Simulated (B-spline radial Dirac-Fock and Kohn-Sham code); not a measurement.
# Kohn-Sham estimates against Dirac-Fock for the levels of Mt¹¹⁺

System: Mt¹¹⁺ in the configuration [Rn] 5f12 (tabulated as the ground configuration, which this calculation does not bear out).

The density-functional columns are spherical, spin-unpolarised Dirac-Kohn-Sham results without Breit or QED terms: −ε is minus the orbital energy of the initial state and ΔSCF the difference of two total energies. The reference in the last column comes from multi-electron Dirac-Fock with separately optimised hole states, Breit and Lamb-shift corrections added in first order. All numbers are from an atomic code on a B-spline grid, in eV; a selection of levels is shown. For the 1s level of heavy atoms much of the gap between ΔSCF and the reference is the Breit and QED part, -1365.6 eV here; for other levels the error of the functional can be larger.

```csv
level,LDA −ε,LDA ΔSCF,Dirac-Fock
1s,177841.1,178899.4,177504.6
2s,35799.2,36012.6,35975.7
2p1/2,34855.3,35144.5,34908.9
2p3/2,25569.8,25763.1,25734.6
3s,9647.0,9714.2,9790.5
3p1/2,9185.6,9259.6,9292.2
3p3/2,6955.1,7013.6,7072.9
3d3/2,6225.3,6296.0,6315.8
3d5/2,5830.6,5896.8,5926.9
4s,2837.5,2868.7,2928.4
4p1/2,2613.5,2645.2,2689.7
4p3/2,1984.6,2012.0,2059.6
4d3/2,1633.1,1661.3,1691.1
4d5/2,1528.5,1555.7,1586.2
5s,846.4,864.2,888.2
5p1/2,747.7,765.2,782.1
5p3/2,569.6,585.4,607.4
5d3/2,424.6,439.8,450.5
5d5/2,398.7,413.5,424.6
5f,225.2,238.6,237.0
6s,280.8,292.0,296.0
6p1/2,244.7,255.4,253.9
6p3/2,203.3,212.7,210.9
```
